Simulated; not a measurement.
The numbers below are computed, except where a source is named.
Rg63+, 48 electrons, occupied as [Kr] 4d10 4f2 (not the ground configuration). Code: a radial shooting solver on a logarithmic mesh with Libxc functionals. Model: Dirac Kohn-Sham, BLYP, spin-unpolarised, spherical densities, finite nucleus; open shells are shared between the two j in proportion to 2j + 1; Fermi nuclear charge, rms radius 6.05 fm (estimated from 0.836 A^(1/3) + 0.57 fm).

Radial electron density D(r) = 4 pi r^2 rho(r):

r (bohr)   D(r) (e/bohr)
0.0005131          33.89
0.0006575          44.83
0.0008425          58.48
0.001088           75.69
0.001395           95.45
0.001787           117.8
0.002309           142.4
0.002958           165.7
0.003791           185.2
0.004897           197.6
0.006275           199.1
0.008042           190.1
0.01039            175.4
0.01331            166.7
0.01706            174.2
0.02204            199.1
0.02824            221.5
0.03618            218.9
0.04674            194.0
0.0599             186.9
0.07676            210.7
0.09915            208.9
0.1271             148.6
0.1628             106.2
0.2103             116.5
0.2695             96.01
0.3454             39.11
0.4461             6.269
0.5717            0.3719
0.7326          0.006365

D(r) has 4 maxima, at r = 0.00575, 0.0313, 0.0872, 0.219 bohr, and minima at 0.0136, 0.0557, 0.168 bohr, inside which lie 2.23, 10.69, 29.56 electrons.

Time and hardware: the calculation behind this took 0.11 s of wall time on one thread (processor not recorded).
